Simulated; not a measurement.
Harmonic frequencies (cm⁻¹) at PBE0-D4/def2-TZVP from the program: 36, 63, 67, 79, 128, 151, 163, 187, 192, 215, 234, 260, 293, 406, 490, 507, 613, 667, 683, 1183, 1186, 1236, 1479, 1492, 1492, 1546, 3000, 3064, 3065, 3574, 3665, 4021, 4026.

Each molecule was computed in one conformer, which needn't be the lowest.

(1) Which molecule is it?
A. `[SeH][Hf]([SeH])([SeH])[SeH]`
B. `C[O][Hf]([NH2])([OH])[OH]`
C. `[CH3][Hf]([CH3])([NH2])[F]`
D. `[CH3][Hf]([F])([F])[Cl]`

Results:

(1) B.

Wall-clock times of runs on species here: PBE0-D4/def2-TZVP vibrational analysis (4 runs), 30 s to 3 min each. They ran on one NVIDIA H100 GPU, with 2 threads of AMD EPYC 7R13 (where recorded). Some shared hosts and GPUs; development build.
